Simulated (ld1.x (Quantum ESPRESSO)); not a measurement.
# LDA (PZ) ultrasoft dataset for Pt (Z = 78), scalar-relativistic all-electron reference.

ld1.x (Quantum ESPRESSO) 7.5 was run on this input:

```
&input
   title='Pt', zed=78., rel=1, dft='PZ', iswitch=3,
   config='[Xe] 4f14 5d9 6s1 6p0',
   nld=3, rlderiv=2.95, eminld=-2.0, emaxld=5.0, deld=0.02
 /
 &inputp
   pseudotype=3, tm=.true., lloc=-1, rcloc=1.65,
   nlcc=.false.,
   which_augfun='PSQ', rmatch_augfun_nc=.true.,
   file_pseudopw='Pt.UPF', file_wfcaegen='ae.wfc', file_wfcncgen='nc.wfc', file_beta='beta', file_chi='chi', file_wfcusgen='us.wfc'
 /
6
6S  1  0   1.00   0.00  1.80  2.40  0.0
6S  1  0   0.00   2.45  1.80  2.40  0.0
6P  2  1   0.00   0.00  2.50  2.70  0.0
6P  2  1   0.00   0.55  2.50  2.70  0.0
5D  3  2   9.00   0.00  1.90  2.00  0.0
5D  3  2   0.00  -0.15  1.90  2.00  0.0
 &test
   configts(1)='5d9 6s1 6p0'
 /
```

Command:

```bash
ld1.x < Pt.in > Pt.out
```

Resulting log (shortened: banner, matrices, multipoles, cross overlaps and the repeated all-electron block are left out):

```
Program LD1 v.7.5
     --------------------------- All-electron run ----------------------------

     Pt
     scalar relativistic calculation

     atomic number is 78.00
     dft =PZ   lsd =0 sic =0 latt =0  beta=0.20 tr2=1.0E-14
     Exchange-correlation= PZ
                           (   1   1   0   0   0   0   0)
     mesh =1277 r(mesh) =  98.81913 a.u. xmin = -7.00 dx = 0.01250
     1 Ry =  13.60569312 eV, c = 137.03599908

     n l     nl                  e(Ry)          e(Ha)          e(eV)
     1 0     1S 1( 2.00)     -5760.5051     -2880.2525    -78375.6646
     2 0     2S 1( 2.00)     -1012.0616      -506.0308    -13769.7999
     2 1     2P 1( 6.00)      -877.3582      -438.6791    -11937.0658
     3 0     3S 1( 2.00)      -237.7007      -118.8504     -3234.0832
     3 1     3P 1( 6.00)      -198.4834       -99.2417     -2700.5041
     4 0     4S 1( 2.00)       -51.0307       -25.5154      -694.3087
     4 1     4P 1( 6.00)       -38.1667       -19.0834      -519.2850
     3 2     3D 1(10.00)      -155.9073       -77.9536     -2121.2264
     5 0     5S 1( 2.00)        -7.5119        -3.7559      -102.2043
     5 1     5P 1( 6.00)        -4.1370        -2.0685       -56.2869
     4 2     4D 1(10.00)       -22.5487       -11.2743      -306.7904
     4 3     4F 1(14.00)        -5.1827        -2.5913       -70.5139
     5 2     5D 1( 9.00)        -0.4687        -0.2344        -6.3772
     6 0     6S 1( 1.00)        -0.4387        -0.2194        -5.9695
     6 1     6P 1( 0.00)        -0.0707        -0.0353        -0.9616

     final scf error:  4.1E-15 reached in  42 iterations

     Etot =  -36806.486437 Ry,  -18403.243218 Ha, -500777.759396 eV

     Ekin =   41049.553257 Ry,   20524.776628 Ha,  558507.624445 eV
     Encl =  -91491.701235 Ry,  -45745.850617 Ha,-1244808.010304 eV
     Eh   =   14323.522911 Ry,    7161.761455 Ha,  194881.457167 eV
     Exc  =    -687.861369 Ry,    -343.930685 Ha,   -9358.830704 eV

     normalization and overlap integrals

     s(1S/1S) =  1.000000  <r> =   0.0172  <r2> =    0.0004  r(max) =   0.0106
     s(2S/2S) =  1.000000  <r> =   0.0724  <r2> =    0.0062  r(max) =   0.0612
     s(2P/2P) =  1.000000  <r> =   0.0652  <r2> =    0.0052  r(max) =   0.0507
     s(3S/3S) =  1.000000  <r> =   0.1872  <r2> =    0.0401  r(max) =   0.1726
     s(3P/3P) =  1.000000  <r> =   0.1883  <r2> =    0.0411  r(max) =   0.1726
     s(4S/4S) =  1.000000  <r> =   0.4153  <r2> =    0.1947  r(max) =   0.3890
     s(4P/4P) =  1.000000  <r> =   0.4422  <r2> =    0.2223  r(max) =   0.4089
     s(3D/3D) =  1.000000  <r> =   0.1705  <r2> =    0.0340  r(max) =   0.1396
     s(5S/5S) =  1.000000  <r> =   0.9512  <r2> =    1.0161  r(max) =   0.8657
     s(5P/5P) =  1.000000  <r> =   1.1036  <r2> =    1.3802  r(max) =   0.9810
     s(4D/4D) =  1.000000  <r> =   0.4685  <r2> =    0.2538  r(max) =   0.4193
     s(4F/4F) =  1.000000  <r> =   0.5162  <r2> =    0.3247  r(max) =   0.3842
     s(5D/5D) =  1.000000  <r> =   1.7009  <r2> =    3.5241  r(max) =   1.2596
     s(6S/6S) =  1.000000  <r> =   2.9039  <r2> =    9.7028  r(max) =   2.3828
     s(6P/6P) =  1.000000  <r> =   4.7711  <r2> =   27.4188  r(max) =   3.5548

     ------------------------ End of All-electron run ------------------------

     --------------------- Generating US pseudopotential ---------------------

      Generating local potential from pseudized AE potential:
      Matching radius rcloc =   1.6500

      Local pseudo, rcloc= 1.638 Estimated cut-off energy=     9.49 Ry
      Wfc-us  6S rcutus= 2.383  Estimated cut-off energy=     7.83 Ry
      Wfc-us  6S rcutus= 2.383  Estimated cut-off energy=    13.59 Ry
      Wfc-us  6P rcutus= 2.700  Estimated cut-off energy=     9.79 Ry
      Wfc-us  6P rcutus= 2.700  Estimated cut-off energy=    10.59 Ry
      Wfc-us  5D rcutus= 2.000  Estimated cut-off energy=    29.05 Ry
      Wfc-us  5D rcutus= 2.000  Estimated cut-off energy=    30.61 Ry

     Q pseudized with Bessel functions
     Expected ecutrho=     120.2518 due to l1=  2   l2=  2

     ------------------- End of pseudopotential generation -------------------

     Computing logarithmic derivative in   2.96554
     Computing logarithmic derivative in   2.96554
     Computing the partial wave expansion
     R is outside the sphere for l=    0 j= 0.00
     R is outside the sphere for l=    0 j= 0.00
     R is outside the sphere for l=    1 j= 0.00
     R is outside the sphere for l=    1 j= 0.00
     R is outside the sphere for l=    2 j= 0.00
     R is outside the sphere for l=    2 j= 0.00

     ---------------------- Testing the pseudopotential ----------------------

     Pt
     scalar relativistic calculation

     atomic number is 78.00   valence charge is 10.00
     dft =PZ   lsd =0 sic =0 latt =0  beta=0.20 tr2=1.0E-14
     mesh =1277 r(mesh) =  98.81913 xmin = -7.00 dx = 0.01250

     n l     nl             e AE (Ry)        e PS (Ry)    De AE-PS (Ry)
     3 2     5D   1( 9.00)       -0.46871       -0.46871        0.00000
     1 0     6S   1( 1.00)       -0.43875       -0.43875        0.00000
     2 1     6P   1( 0.00)       -0.07068       -0.07068        0.00000

     eps = 7.3E-15  iter =  3

     Etot =  -36806.486437 Ry,  -18403.243218 Ha, -500777.759396 eV
     Etotps =   -53.438505 Ry,     -26.719253 Ha,    -727.067901 eV

     Ekin =      29.749353 Ry,      14.874677 Ha,     404.760571 eV
     Encl =    -143.024344 Ry,     -71.512172 Ha,   -1945.945334 eV
     Ehrt =      51.425499 Ry,      25.712749 Ha,     699.679556 eV
     Ecxc =      -8.582417 Ry,      -4.291209 Ha,    -116.769736 eV
     Epseu=      16.993404 Ry,       8.496702 Ha,     231.207042 eV

     ---------------------- End of pseudopotential test ----------------------
```

Note: ghost states, extra bound levels that the all-electron valence spectrum of the same l lacks: s at -97.0 eV, p at -16.3 eV. A true bound ghost makes a file unfit for plane-wave use.

Generation and configuration tests took about 2.3 s on one core of a shared server CPU.
